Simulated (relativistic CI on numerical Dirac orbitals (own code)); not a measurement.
## Electric-dipole lines of Bh XCVI

These numbers are calculated, not measured: Dirac-Coulomb-Breit CI, KLI orbitals optimised for each configuration, model QED, unscaled Slater integrals (own radial code, finite nucleus).

CI space (outside the closed core [Ne]): 3s2, 3s.3p, 3p2, 3s.3d, 3d2, 3p.3d, 3p.4s, 3s.4s, 3d.4s, 3s.4p, 3s.4d, 3s.4f, 3s.5s, 3s.5p, 4s2, 3s.5d. Levels of other configurations are missing.

| λ vac (nm) | Lower | Upper | A (s⁻¹) | E lower (Ry) | E upper (Ry) |
| --- | --- | --- | --- | --- | --- |
| 0.17541 | 3s.3p 3P°_2 [5] | 3s.4d 3D_3 [46] | 5.96e+14 | 192.687 | 712.191 |
| 0.17683 | 3s.3p 1P°_1 [6] | 3s.4d 1D_2 [47] | 5.33e+14 | 197.071 | 712.401 |
| 0.18162 | 3p2 1D_2 [7] | 3s.4f 3F°_3 [49] | 4.74e+14 | 215.506 | 717.263 |
| 0.18252 | 3s.3d 3D_1 [9] | 3s.4f 3F°_2 [48] | 1.07e+15 | 217.694 | 716.954 |
| 0.18345 | 3s.3d 3D_2 [10] | 3s.4f 3F°_3 [49] | 7.43e+14 | 220.519 | 717.263 |
| 0.19290 | 3s.3d 3D_3 [13] | 3s.4f 3F°_4 [50] | 1.22e+15 | 250.706 | 723.101 |
| 0.19345 | 3s.3d 1D_2 [14] | 3s.4f 1F°_3 [51] | 1.17e+15 | 252.714 | 723.767 |
| 0.21899 | 3s.3p 3P°_2 [5] | 3s.4s 3S_1 [36] | 3.22e+14 | 192.687 | 608.817 |
| 0.45688 | 3s.3p 3P°_1 [3] | 3s.3d 3D_2 [10] | 1.43e+14 | 21.065 | 220.519 |
| 0.45726 | 3p.3d 3F°_2 [11] | 3d2 3F_2 [23] | 6.45e+13 | 237.844 | 437.131 |
| 0.45874 | 3s.3p 3P°_0 [2] | 3s.3d 3D_1 [9] | 5.88e+13 | 19.046 | 217.694 |
| 0.45931 | 3s.3p 3P°_2 [5] | 3p2 3P_2 [17] | 8.48e+13 | 192.687 | 391.084 |
| 0.46040 | 3p2 1D_2 [7] | 3p.3d 3D°_2 [19] | 7.18e+13 | 215.506 | 413.436 |
| 0.46129 | 3p2 3P_0 [4] | 3p.3d 3D°_1 [12] | 8.45e+13 | 45.003 | 242.549 |
| 0.46173 | 3p.3d 3F°_3 [16] | 3d2 1G_4 [31] | 5.98e+13 | 273.989 | 471.348 |
| 0.46241 | 3s2 1S_0 [1] | 3s.3p 1P°_1 [6] | 1.14e+14 | 0.000 | 197.071 |
| 0.46554 | 3s.3d 3D_1 [9] | 3p.3d 3D°_2 [19] | 5.23e+13 | 217.694 | 413.436 |
| 0.46859 | 3s.3d 3D_3 [13] | 3p.3d 3F°_4 [25] | 8.06e+13 | 250.706 | 445.175 |
| 0.46969 | 3s.3p 1P°_1 [6] | 3p2 3P_2 [17] | 8.27e+13 | 197.071 | 391.084 |
| 0.46976 | 3s.3d 3D_2 [10] | 3p.3d 3F°_3 [20] | 1.40e+14 | 220.519 | 414.507 |

Terms are leading LS components. Brackets give the number of a level in order of energy, since labels repeat. The list gives strong lines, with weight on those to low levels, without lines whose two gauges differ by over a factor of 2.5. Levels whose partners in the same complex of configurations lie outside the list can be far off, and so can their lines. Rates are taken at the computed energies, electric ones in the length gauge.

At this charge energies of transitions that change n are usually good to better than 1 %, and those within a shell (Δn = 0) to a few per cent.

LS names give the leading component of a level, which can be under half, so a name can repeat, a term be missing and a line seem to break the LS rules.

Time and hardware: the calculation behind this took 0.74 s of wall time on one thread (processor not recorded).
